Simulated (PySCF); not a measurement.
Gas-phase reaction: C₆H₅OH (phenol) + 3 C₄H₈ (isobutene) ⇌ C₂H₅OH + 4 C₄H₆ (butadiene)

Energies from PySCF (xtb for GFN2), thermal terms from the rigid-rotor harmonic-oscillator model, ideal gas at 1 bar. Table values come from the NASA 1993 polynomials. S°(298 K) at PBE0/def2-TZVP differs from the NASA 1993 table for C₂H₅OH (-11 J/mol/K); whether the harmonic model or the table's entry is off was not settled. † marks an energy on the PBE0/def2-TZVP geometry and frequencies; other levels use their own. MP2 freezes the core. 6-31G* has spherical d functions here. All species are closed-shell singlets. No R ln 2 is added for the mirror-image form of C₂H₅OH. MP2 isn't extrapolated to the basis-set limit; its ΔH°(298 K) is 427.7 kJ in def2-SVP and 406.8 kJ in def2-TZVPP. The harmonic model lacks anharmonicity and excited electronic states, which grow with temperature; levels with a mode under 35 cm⁻¹ are left out. Internal rotation in C₆H₅OH (phenol), C₄H₈ (isobutene), C₂H₅OH, C₄H₆ (butadiene) is treated as a harmonic vibration of one conformer, which makes the entropy rough. The table's entry may be an old estimate for C₆H₅OH (phenol) (not checked at source).

ΔH° and ΔS° at 298 K: table 353 kJ, 201 J/K; BLYP/def2-TZVP† 278 kJ, 195 J/K; GFN2-xTB 476 kJ, 183 J/K; HF/6-31G* 345 kJ, 197 J/K; MP2/def2-SVP† 428 kJ, 195 J/K.

Problem. With the heat capacities included, give log10 K at 500, 600, 800, 1000, 1800 K for each.

Solution. 
```json
[
 {"T (K)": "500", "table": "-26.2", "BLYP/def2-TZVP†": "-18.8", "GFN2-xTB": "-40.2", "HF/6-31G*": "-25.7", "MP2/def2-SVP†": "-34.5"},
 {"T (K)": "600", "table": "-20.0", "BLYP/def2-TZVP†": "-14.0", "GFN2-xTB": "-31.8", "HF/6-31G*": "-19.7", "MP2/def2-SVP†": "-27.0"},
 {"T (K)": "800", "table": "-12.0", "BLYP/def2-TZVP†": "-8.0", "GFN2-xTB": "-21.5", "HF/6-31G*": "-12.2", "MP2/def2-SVP†": "-17.8"},
 {"T (K)": "1000", "table": "-7.2", "BLYP/def2-TZVP†": "-4.4", "GFN2-xTB": "-15.2", "HF/6-31G*": "-7.7", "MP2/def2-SVP†": "-12.2"},
 {"T (K)": "1800", "table": "1.5", "BLYP/def2-TZVP†": "1.9", "GFN2-xTB": "-4.3", "HF/6-31G*": "0.1", "MP2/def2-SVP†": "-2.5"}
]
```
Ten kJ in ΔG° is worth 1.04 decades in K at 500 K and 0.29 at 1800 K. Holding ΔH° and ΔS° at their 298 K values would give 0.3 (table), 2.1 (BLYP/def2-TZVP†), -4.3 (GFN2-xTB) at 1800 K.
